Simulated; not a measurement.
Reactions of `BC=S`.

Computed with an electronic-structure code on PBE0-D4/def2-TZVP structures; ΔE is electronic, products minus reactants. CCSD(T)/CBS is the MP2 limit (def2-TZVPP, def2-QZVPP) plus CCSD(T) − MP2 in def2-TZVPP, frozen cores. Small cases extrapolate CCSD(T) itself. One conformer a species, not always the lowest. Close contacts that the SMILES don't draw, and that count in the energies: S···B 2.17 Å in `BC=S`.

**Question.** Order these by ΔE at CCSD(T)/CBS, lowest first. (Estimate.)
A. `BC=S` + `C[Si](O)(O)O` → `BO[Si](C)(O)O` + `C=S`
B. `BC=S` + `[SiH3]N[SiH2]Cl` → `BN([SiH3])[SiH2]Cl` + `C=S`
C. `BC=S` + `CCN[SiH3]` → `BN([SiH3])CC` + `C=S`
D. `BC=S` + H₂ → `C=S` + BH₃

**Answer.** C (-28.4 kcal/mol), A (-25.6 kcal/mol), B (-22.2 kcal/mol), D (+3.6 kcal/mol).

Largest T1 diagnostic: 0.021, for `BC=S`.

Extrapolated directly: `BC=S` + H₂ → `C=S` + BH₃.

Wall times of runs on species here: PBE0-D4/def2-TZVP vibrational analysis (9 runs), 0.15 s to 7.2 min each. They ran on 2 to 4 threads of various AMD EPYC, Arm Neoverse and Intel Xeon processors (where recorded). Some shared hosts; development build.
